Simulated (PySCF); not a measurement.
Steps of a relaxation of Ac(SH)3

Ac(SH)3 (singlet). PySCF 2.14.0, RKS BP86, Ac Stuttgart RSC 1997 with ECP60, S def2-SVP, H def2-SVP; non-relativistic Hamiltonian with scalar-relativistic core potentials where named; density fitting; no spin-orbit coupling. Origin of the start: displaced along the imaginary mode. Columns: position (Å) and force (eV/Å). Energies are counted from the last step; some of the 20 steps are shown. Forces carry noise of the integration grid, about 0.01 to 0.03 eV/Å.

Run from Python with OMP_NUM_THREADS=4. Where DIIS fails, smearing, a level shift and second-order steps follow.
It took 2.6 min on 4 threads of Arm Neoverse V1, on a shared host, from the converged density of the start.

```xyz
7
step 0  E = 0.227 eV
Ac    0.0000    0.0000   -0.3564     0.00    0.00    0.02
S     2.5457    0.0066    0.7781    -0.16   -0.06    0.51
H     2.1356   -0.2500    2.0796     0.15    0.06   -0.52
S    -1.2786    2.2014    0.7781     0.13   -0.10    0.52
H    -0.8513    1.9745    2.0796    -0.13    0.10   -0.52
S    -1.2671   -2.2080    0.7781     0.02    0.16    0.52
H    -1.2843   -1.7245    2.0796    -0.03   -0.16   -0.52
```

```xyz
7
step 6  E = 0.079 eV
Ac    0.0000    0.0000   -0.2283     0.00    0.00    0.07
S     2.5056    0.3353    0.9319    -0.13   -0.48    0.52
H     2.2521   -0.6592    1.8831     0.13    0.47   -0.54
S    -1.5432    2.0022    0.9319     0.48    0.12    0.51
H    -0.5551    2.2800    1.8831    -0.48   -0.12   -0.53
S    -0.9624   -2.3375    0.9319    -0.35    0.35    0.51
H    -1.6969   -1.6207    1.8831     0.34   -0.35   -0.54
```

```xyz
7
step 13  E = 0.008 eV
Ac    0.0000    0.0000   -0.0558     0.00    0.01    0.00
S     2.5264    0.4027    1.0354    -0.01   -0.03    0.02
H     2.4001   -0.7746    1.7221     0.02    0.01   -0.01
S    -1.6120    1.9866    1.0354     0.02    0.00    0.01
H    -0.5293    2.4659    1.7221    -0.03    0.01   -0.01
S    -0.9145   -2.3893    1.0354    -0.02    0.02    0.01
H    -1.8708   -1.6913    1.7221     0.00   -0.03   -0.01
```

**Question.** Where does the relaxation end?

**Answer.** It converges at step 19 in C3:
```xyz
7
step 19  E = 0
Ac    0.0000    0.0000    0.1435
S     2.5971    0.4041    1.0781
H     2.6694   -0.8524    1.6130
S    -1.6485    2.0471    1.0781
H    -0.5965    2.7380    1.6130
S    -0.9486   -2.4512    1.0781
H    -2.0729   -1.8856    1.6130
```

**Question.** How did the contacts change?

**Answer.** 
```
    contact  start (Å)  end (Å)
Ac1–S2 (SH)      2.787    2.790
Ac1–S4 (SH)      2.787    2.790
Ac1–S6 (SH)      2.787    2.790
```
